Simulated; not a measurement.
Gas-phase electronic energies from the program, PBE0-D4/def2-TZVP geometries. CCSD(T)/CBS is the MP2 limit (def2-TZVPP, def2-QZVPP) plus CCSD(T) − MP2 in def2-TZVPP, frozen cores. DFT in def2-TZVPP. For Se outer-core shells are correlated without core-valence functions, which leaves a few kJ/mol of doubt a bond. Scalar relativity is left out up to krypton. Each species was taken in one conformer, which may not be the lowest.

Consider the redistribution: `[CH3][AlH][Se]C` + `[SiH3]CBS` → `C[Se][AlH][BH]S` + `CC[SiH3]`.

`[CH3][AlH][Se]C`:

```xyz
11

C     0.871    1.031    1.108
Al    0.301    1.326   -0.734
Se   -0.866   -0.300   -1.889
C    -0.931   -1.716   -0.529
H     0.093    1.365    1.803
H     1.068   -0.022    1.324
H     1.774    1.603    1.339
H     0.557    2.666   -1.540
H    -1.273   -1.319    0.424
H    -1.642   -2.458   -0.887
H     0.048   -2.175   -0.419
```

`[SiH3]CBS`:

Cartesian coordinates in Å:
```
Si -0.285 -0.699 -1.290
C 0.459 -0.526 0.436
B -0.364 0.506 1.241
S -0.024 2.254 1.314
H -0.108 0.567 -2.048
H 0.396 -1.798 -2.027
H -1.736 -1.009 -1.210
H 1.508 -0.248 0.293
H 0.412 -1.523 0.885
H -1.354 0.193 1.837
H 1.096 2.283 0.569
```

`C[Se][AlH][BH]S`:

Z-matrix (Å, degrees):
```
C
Se 1 1.963
H 1 1.088 2 111.1
H 1 1.088 2 107.8 3 120.3
H 1 1.088 2 108.4 3 -120.9
Al 2 2.310 1 102.1 3 10.2
B 6 2.114 2 119.8 1 -4.9
H 6 1.587 2 113.8 1 178.0
S 7 1.766 6 124.2 2 -61.8
H 7 1.197 6 125.0 2 118.7
H 9 1.347 7 101.6 6 1.1
```

`CC[SiH3]`:

Z-matrix (Å, degrees):
```
C
C 1 1.526
H 1 1.093 2 111.4
H 1 1.093 2 111.6 3 120.1
H 1 1.093 2 111.4 3 -119.8
Si 2 1.876 1 113.4 3 59.9
H 2 1.095 1 110.5 3 -178.6
H 2 1.095 1 110.5 3 -61.7
H 6 1.489 2 110.4 1 -59.6
H 6 1.489 2 110.4 1 59.7
H 6 1.489 2 111.1 1 -180.0
```

```json
{"level": "PBE-D4", "ΔE (kJ/mol)": "79.3"}
{"level": "PBE0-D4", "ΔE (kJ/mol)": "82.0"}
{"level": "ωB97X-V", "ΔE (kJ/mol)": "85.0"}
{"level": "PBE", "ΔE (kJ/mol)": "79.3"}
```

Q: What does CCSD(T)/CBS give? (Estimate.)

A: The calculation gave: +85.3 kJ/mol. The listed levels differ from it by -6.0, -3.3, -0.3, -6.0 kJ/mol.

Largest T1 diagnostic among the species: 0.013.

CCSD(T)/CBS has its own doubt, a few kJ/mol and more with outer-core shells, so smaller differences from it don't rank the levels.

Wall times of runs on species here (11 atoms): PBE-D4/def2-TZVPP single point (4 runs), 2.5 to 4.2 s each; PBE0-D4/def2-TZVPP single point (4 runs), 2.4 to 4.9 s each; wB97X-V/def2-TZVPP single point (4 runs), 7 to 13 s each; PBE0-D4/def2-TZVP relaxation (4 runs), 15 s to 1.9 min each; PBE0-D4/def2-TZVP vibrational analysis (3 runs), 1.7 to 3.5 min each; CCSD(T)/def2-TZVPP single point (4 runs), 73 s to 7.6 min each. They ran on 2 to 4 threads of Arm Neoverse V1 or Intel Xeon Platinum 8488C (where recorded). Some hosts were shared with other jobs. The program was a development build.
